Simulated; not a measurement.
Reactions of BH7O2Si2, SMILES `BO[SiH](O)[SiH3]`.

Isolated molecules relaxed with PBE0-D4/def2-TZVP; ΔE leaves out vibrations. CBS: MP2 limit from def2 TZ/QZ plus the TZ coupled-cluster correction, frozen cores. This one scheme is used for every species. Double bonds are as drawn, so ΔE can hold a change between cis and trans. DFT in def2-TZVPP. For Br, Ge, Se outer-core shells are correlated without core-valence functions, which leaves a few kJ/mol of doubt a bond. Scalar relativity is left out up to krypton. Each species was taken in one conformer, which may not be the lowest.

```
                                                                           reaction  ωB97M-V (kJ/mol)  ωB97X-V (kJ/mol)  PBE0-D4 (kJ/mol)  r2SCAN-D4 (kJ/mol)  CCSD(T)/CBS(def2) (kJ/mol)
                        `BO[SiH](O)[SiH3]` + `C1CC1` → `BC1CC1` + `O[SiH](O)[SiH3]`               109               110               104                 105                         107
      `BO[SiH](O)[SiH3]` + `CS[SiH2][GeH3]` → `O[SiH]([SiH3])[GeH3]` + `BO[SiH2]SC`                14                14                14                  13                          14
      `BO[SiH](O)[SiH3]` + `FC1(F)N[SiH2]1` → `FC1([SiH3])N[SiH2]1` + `BO[SiH](O)F`              -202              -191              -183                -196                        -211
`BO[SiH](O)[SiH3]` + `[CH3][GeH2][SeH]` → `O[SiH]([SiH3])[SeH]` + `B[O][GeH2][CH3]`                61                59                57                  57                          59
      `BO[SiH](O)[SiH3]` + `F[SiH2]O[SiH3]` → `B[SiH2]O[SiH2]F` + `O[SiH](O)[SiH3]`               166               161               155                 160                         163
            `BO[SiH](O)[SiH3]` + `F/C=C(\F)Br` → `F/C(Br)=C\[SiH3]` + `BO[SiH](O)F`              -279              -267              -258                -274                        -285
        `BO[SiH](O)[SiH3]` + `N=C(F)O[SiH3]` → `N=C([SiH3])O[SiH3]` + `BO[SiH](O)F`              -213              -202              -192                -204                        -224
                  `BO[SiH](O)[SiH3]` + `CCC(O)=S` → `BCC(O)=S` + `CO[SiH](O)[SiH3]`               184               181               179                 180                         188
                          `BO[SiH](O)[SiH3]` + `OCCO` → `O[SiH](O)[SiH3]` + `BOCCO`                -2                -3                -3                  -4                          -3
`BO[SiH](O)[SiH3]` + `N[SiH2][GeH2][SH]` → `BO[SiH](N)[SiH3]` + `O[SiH2][GeH2][SH]`                 2                 3                 2                   2                           3
```

Largest T1 diagnostic: 0.016, for `BCC(O)=S`.

Wall times of runs on species here (6 to 13 atoms): PBE0-D4/def2-TZVPP single point (27 runs), 1.6 to 8.5 s each on 2 to 4 threads; r2SCAN-D4/def2-TZVPP single point (27 runs), 2.1 to 12 s each on 2 to 4 threads; wB97X-V/def2-TZVPP single point (27 runs), 3.6 to 20 s each on 2 to 4 threads; wB97M-V/def2-TZVPP single point (27 runs), 5 to 30 s each on 2 to 4 threads; PBE0-D4/def2-TZVP vibrational analysis (12 runs), 64 s to 4.1 min each on 2 to 4 threads, plus one NVIDIA H100 GPU for one of the runs; CCSD(T)/def2-TZVPP single point (27 runs), 4.2 s to 5.9 min each on 2 to 4 threads, plus one NVIDIA H100 GPU for 2 of the runs. They ran on various AMD EPYC, Arm Neoverse and Intel Xeon processors (where recorded). Some hosts and some GPUs were shared, and the program was a development build.
